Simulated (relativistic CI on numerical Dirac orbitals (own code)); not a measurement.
Line list: Forbidden lines, At25+

Computed by Dirac-Coulomb-Breit CI, orbitals from a KLI potential per configuration, QED by a radiative potential, unscaled Slater integrals (own radial code, finite nucleus).

CI space (outside the closed core [Ar] 3d10 4s2): 4p6.4d10.4f14, 4p6.4d10.4f13.5s, 4p6.4d10.4f12.5s2, 4p6.4d10.4f13.5p, 4p6.4d10.4f12.5s.5p, 4p6.4d10.4f12.5p2, 4p6.4d10.4f12.5s.5d, 4p6.4d10.4f13.5d, 4p6.4d10.4f12.5p.5d, 4p6.4d9.4f13.5s2, 4p6.4d9.4f14.5s, 4p6.4d10.4f13.5f, 4p6.4d10.4f13.6s, 4p6.4d9.4f13.5s.5p, 4p6.4d10.4f12.5d2, 4p6.4d10.4f13.6p, 4p6.4d9.4f14.5p, 4p6.4d9.4f13.5p2, 4p6.4d10.4f13.5g, 4p6.4d9.4f13.5s.5d, 4p6.4d10.4f13.6d, 4p6.4d10.4f13.6f, 4p6.4d9.4f13.5p.5d, 4p5.4d10.4f13.5s2, 4p6.4d10.4f13.7s, 4p6.4d8.4f14.5s2, 4p6.4d9.4f14.5d, 4p6.4d10.4f13.7p, 4p5.4d10.4f13.5s.5p, 4p6.4d8.4f14.5s.5p, 4p6.4d9.4f13.5d2, 4p5.4d10.4f14.5s, 4p5.4d10.4f13.5p2, 4p6.4d9.4f14.5f, 4p6.4d8.4f14.5p2, 4p6.4d9.4f14.6s. Levels of other configurations are missing.

```
λ vac (Å)                           Lower                            Upper  Type   A (s⁻¹)  E lower (eV)  E upper (eV)
   289.02  4p6.4d10.4f12.5s.5p 5G°_6 [31]   4p6.4d10.4f12.5s.5p 5I°_8 [79]    E2  2.84e+04       202.280       245.179
   290.14  4p6.4d10.4f12.5s.5p 3K°_6 [58]  4p6.4d10.4f12.5s.5p 3K°_8 [122]    E2  1.60e+04       216.877       259.610
   314.64  4p6.4d10.4f12.5s.5p 3H°_6 [64]  4p6.4d10.4f12.5s.5p 3K°_8 [122]    E2  1.41e+04       220.205       259.610
   319.83  4p6.4d10.4f12.5s.5p 3I°_7 [33]   4p6.4d10.4f12.5s.5p 5I°_8 [79]    E2  7.75e+03       206.414       245.179
   319.83  4p6.4d10.4f12.5s.5p 3I°_7 [33]   4p6.4d10.4f12.5s.5p 5I°_8 [79]    M1  3.35e+05       206.414       245.179
   319.87  4p6.4d10.4f12.5s.5p 3K°_7 [66]  4p6.4d10.4f12.5s.5p 3K°_8 [122]    M1  3.39e+05       220.849       259.610
   405.16       4p6.4d10.4f13.5p 3F_2 [9]      4p6.4d10.4f12.5s2 3P_0 [17]    E2  1.95e+00       136.492       167.094
   887.27     4p6.4d10.4f12.5s2 3H_6 [10]      4p6.4d10.4f12.5s2 1I_6 [19]    M1  1.26e+03       154.589       168.562
   912.55     4p6.4d10.4f12.5s2 3P_1 [20]      4p6.4d10.4f12.5s2 1S_0 [30]    M1  1.57e+04       169.711       183.297
   1300.3     4p6.4d10.4f12.5s2 1D_2 [12]      4p6.4d10.4f12.5s2 3P_1 [20]    M1  1.49e+03       160.175       169.711
   1602.6     4p6.4d10.4f12.5s2 3H_5 [13]      4p6.4d10.4f12.5s2 1I_6 [19]    M1  1.60e+02       160.826       168.562
   1673.0     4p6.4d10.4f12.5s2 3H_5 [13]      4p6.4d10.4f12.5s2 3H_4 [18]    M1  4.26e+03       160.826       168.236
   1693.7      4p6.4d10.4f13.5s 3F°_4 [2]       4p6.4d10.4f13.5s 1F°_3 [5]    M1  2.46e+03        74.041        81.361
   1879.9     4p6.4d10.4f12.5s2 1D_2 [12]      4p6.4d10.4f12.5s2 3P_2 [16]    M1  1.81e+03       160.175       166.771
   1883.6      4p6.4d10.4f13.5s 3F°_3 [3]       4p6.4d10.4f13.5s 1F°_3 [5]    M1  8.34e+01        74.779        81.361
   1987.8     4p6.4d10.4f12.5s2 3H_6 [10]      4p6.4d10.4f12.5s2 3H_5 [13]    M1  3.27e+03       154.589       160.826
   2110.3      4p6.4d10.4f13.5s 3F°_3 [3]       4p6.4d10.4f13.5s 3F°_2 [4]    M1  2.05e+03        74.779        80.654
   4217.3     4p6.4d10.4f12.5s2 3P_2 [16]      4p6.4d10.4f12.5s2 3P_1 [20]    M1  1.65e+02       166.771       169.711
   4737.4     4p6.4d10.4f12.5s2 3P_0 [17]      4p6.4d10.4f12.5s2 3P_1 [20]    M1  1.31e+02       167.094       169.711
  16798.9      4p6.4d10.4f13.5s 3F°_4 [2]       4p6.4d10.4f13.5s 3F°_3 [3]    M1  2.96e+00        74.041        74.779
```

Terms are leading LS components. Brackets give the number of a level in order of energy, since labels repeat. The list gives strong lines, with weight on those to low levels, among the lowest 400 of 5034 levels, so that lines to higher ones, which can be the strongest, are missing. Levels whose partners in the same complex of configurations lie outside the list can be far off, and so can their lines. Rates are taken at the computed energies, electric ones in the length gauge.

At this charge transitions that keep the count of f electrons are usually good to a few per cent. Terms inside the open d or f shell come out 10 to 20 % too wide with unscaled integrals. Levels that differ in their count of f electrons can be misplaced by several ten thousand cm⁻¹, since the correlation energy of f electrons is missing or only estimated; rates across such gaps can be off by orders of magnitude.

(1) From the table, what is the radiative lifetime of 4p6.4d10.4f12.5s.5p 5I°_8?

## Answers

(1) The listed rates from this level add up to about 3.71e+05 s⁻¹, 98 % of its decay; with all channels τ = 2.65e-06 s.

LS names give the leading component of a level, which can be under half, so a name can repeat, a term be missing and a line seem to break the LS rules.

Time and hardware: the calculation behind this needed 11 s of wall time on one thread (processor not recorded).
